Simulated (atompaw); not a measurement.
**Ca: PAW (atompaw) pseudisation with PBE, scalar-relativistic reference atom.**

calcium (Ca), PAW, made with atompaw 4.2.0.5 (PBE, scalar-relativistic). Core [Ar], reference 3d0 4s1.5 4p0 (charge +0.5). Waves: 4s (bound); 4s channel at 0.6 Ry; 4p (bound, empty); 4p channel at 1.95 Ry; 3d (bound, empty); 3d channel at 1.1 Ry. Local part: ultrasoft scheme with l = 3 at 0 Ry, radius 2.85 bohr. Core correction: smooth core density matched at 2.55 bohr. Augmentation charge: besselshape compensation charge, radius 2.35 bohr; PAW radius 3.00 bohr; waves and projectors: bloechl.

All-electron outer shells of the reference configuration (PBE, scalar-relativistic, ld1.x):

```
shell  level (eV)  outermost node (bohr)  outermost maximum (bohr)
   3p      -31.26                   0.42                      1.04
   4s       -6.28                   1.42                      3.29
   3d       -4.97                      –                      1.26
   4p       -3.58                   1.61                      4.07
```

Question: Does the generator finish with these settings?

Answer: No. atompaw 4.2.0.5 stopped with "atompaw: terminating projector 1000": the iteration for the Blöchl projector did not settle.

The atompaw run behind this lasted 1.4 s of wall time on one thread (processor not recorded).
